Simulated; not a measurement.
Saddle point of C$_{2}$H$_{6}$BClO, singlet (C₂H₆BClO ([CH3][O][B]([CH3])[Cl]) → C₂H₅BO ([CH3][B]1[CH2][O]1) + HCl; bonds formed: B1–C4, Cl2–H5; bonds broken: B1–Cl2, C4–H5), PBE0-D4/def2-TZVP structure:

```
atom    x (Å)    y (Å)    z (Å)
  B1  -0.3437  -0.0274  -0.0645
 Cl2   0.6764  -0.0327  -2.1772
  O3  -1.2493   0.9540   0.0803
  C4   0.0954   1.4904   0.2493
  H5   0.8240   0.6774  -0.8564
  C6  -0.1813  -1.4953   0.3929
  H7   0.2936   2.3087  -0.4399
  H8   0.3593   1.7086   1.2818
  H9  -0.8677  -2.1392  -0.1619
 H10   0.8300  -1.8704   0.2417
 H11  -0.4367  -1.5740   1.4539
```

Energies are electronic, without zero-point energy. Barriers and step energies count from the start structure reached by relaxing down the imaginary mode; all methods use the PBE0-D4 structures, on which another method's saddle can fall below an end. Computed with an electronic-structure code (basis: def2-TZVPP, with def2-QZVPP for the basis limit); correlated methods freeze the cores. B3LYP uses VWN-RPA correlation. Extrapolation: Hartree–Fock as exp(−7.88 √X), correlation as X^−2.97.

```tsv
method	barrier (kJ/mol)	step energy (kJ/mol)
SPW92	255.2	228.6
PBE-D4	266.0	213.4
BLYP-D4	288.4	216.3
r2SCAN-D4	285.6	226.8
B97M-V	301.4	225.5
PBE0-D4	291.2	228.5
B3LYP-D4	?	228.7
r2SCAN0-D4	303.0	236.9
BHLYP-D4	?	247.0
CAM-B3LYP-D4	319.4	234.4
wB97X-V	313.3	231.5
wB97M-V	307.2	229.4
B2PLYP	312.9	228.8
PBE-QIDH	?	237.2
RPA on PBE	310.5	223.0
HF	389.1	257.5
MP2	306.5	230.0
CCSD	329.1	233.4
CCSD(T)	314.8	229.2
```

(1) Fill in the withheld barriers. (An estimate is asked for; the value comes from the calculation.)

No T1 diagnostic of these runs exceeds 0.014.

Answers

(1) By the calculation: PBE-QIDH 309.1; B3LYP-D4 307.8; BHLYP-D4 339.1 kJ/mol. Each is the energy of the saddle less that of the start structure, by the same method.

For comparison, the barrier by CCSD(T) at an estimated basis limit (MP2 extrapolated from triple and quadruple zeta, plus CCSD(T) − MP2 in triple zeta) is 313.4 kJ/mol.

Labels in which every atom is bracketed show which atoms are joined, not bond orders.

For scale, one of the runs: CCSD(T)/def2-TZVPP, 250 basis functions, launched by `dft run in.yaml --threads 4 --pin off --events-out ev --progress --plain --max-ram 9574MiB`. Hardware: 4 CPU threads of an Intel Xeon, shared host. Wall time 3.3 min; peak host memory 5.5 GiB.
